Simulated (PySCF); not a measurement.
## Finite-field polarisability of N²⁺ (nitrogen, charge +2)

[He] 2s2 2p1, 2P determinant. All numbers are calculated (PySCF 2.14, the non-relativistic Hamiltonian (point nucleus), in aug-cc-pVTZ with one added diffuse shell each of s, p, d, f type (6s5p4d3f, 62 functions)). Frozen: 1s2. Energy changes in a uniform field (μhartree):

```tsv
axis	F (au)	HF	MP2	CCSD	CCSD(T)
x	0.0084	-99.325	-91.315	-88.416	-88.356
x	0.0168	-397.274	-365.328	-353.692	-353.451
y	0.009	-100.635	-95.352	-91.621	-91.575
y	0.018	-402.508	-381.402	-366.484	-366.298
```

By symmetry the remaining axis equals x.

**Question.** Derive α along x at CCSD(T) from the two fields.

**Answer.** With ΔE = −αF²/2 − γF⁴/24, α = −(16 ΔE(F) − ΔE(2F))/(6F²) = 2.504 bohr³.

**Question.** And the mean polarisability at each level?

**Answer.** The components xx, yy, zz at CCSD(T) are 2.504, 2.261, 2.504, the third axis being equal by symmetry to one of the two computed. Means: HF 2.705, MP2 2.510, CCSD 2.425, CCSD(T) 2.423 bohr³.
